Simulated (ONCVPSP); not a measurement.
## Pseudopotential generation for uranium: ONCV, PBEsol, scalar-relativistic.

ONCVPSP 4.0.1 input, shortened (lines: element, Z, core and valence counts, functional; n l f; lmax; l rc ep ncon nbas qcut; lloc lpopt rc5 dvloc0; l nproj debl; icmod fcfact rcfact), PBEsol, scalar-relativistic:

```
  U 92.00   13    5  -116133      upf
    1    0    2.00
    2    0    2.00
    2    1    6.00
    3    0    2.00
    3    1    6.00
    3    2   10.00
    4    0    2.00
    4    1    6.00
    4    2   10.00
    4    3   14.00
    5    0    2.00
    5    1    6.00
    5    2   10.00
    5    3    3.00
    6    0    2.00
    6    1    6.00
    6    2    1.00
    7    0    2.00
    3
    0    2.80    0.00    3    7    3.30
    1    3.05    0.00    4    7    4.00
    2    4.00    0.00    4    9    3.10
    3    1.40    0.00    4    7    9.20
    3    5    1.40    0.00
    0    2    4.00
    1    1    2.20
    2    1    0.50
    3    0    0.30
    0    0.00    0.00
```

Poles of the logarithmic derivatives, all-electron (AE) and pseudo (PS). Narrow ghost or core levels that the grid stepped over were put in at their known energies. s: poles at -1.7, 1.6 (AE) and -1.7, 1.5, 3.6 (PS) Ha. p: poles at -0.8, 2.0 (AE) and -2.8, -0.8, 1.7, 4.8 (PS) Ha. d: poles at 0.1, 1.5, 3.7 (AE) and -0.4, 0.1, 1.6, 4.0 (PS) Ha. f: poles at 1.8 (AE) and 1.9 (PS) Ha. Test radii: s 2.84, p 3.09, d 4.07, f 1.42 bohr.

* Cutoffs needed: 44 Ha and 97 Ha (the cutoffs (Ha) at which the residual kinetic energy of the hardest occupied pseudo-wave falls to 1 and 0.1 mHa per electron)
* Ghost test: ghosts flagged at negative energy: s at -149.2 eV, p at -74.8 eV, d at -10.8 eV; no localised positive-energy state flagged; a true bound ghost makes a file unfit for plane-wave use
* Configuration tests: 2 of 4 tests not solved or not reliable

Time and hardware: the ONCVPSP run behind this took 5.5 s on one thread (processor not recorded).
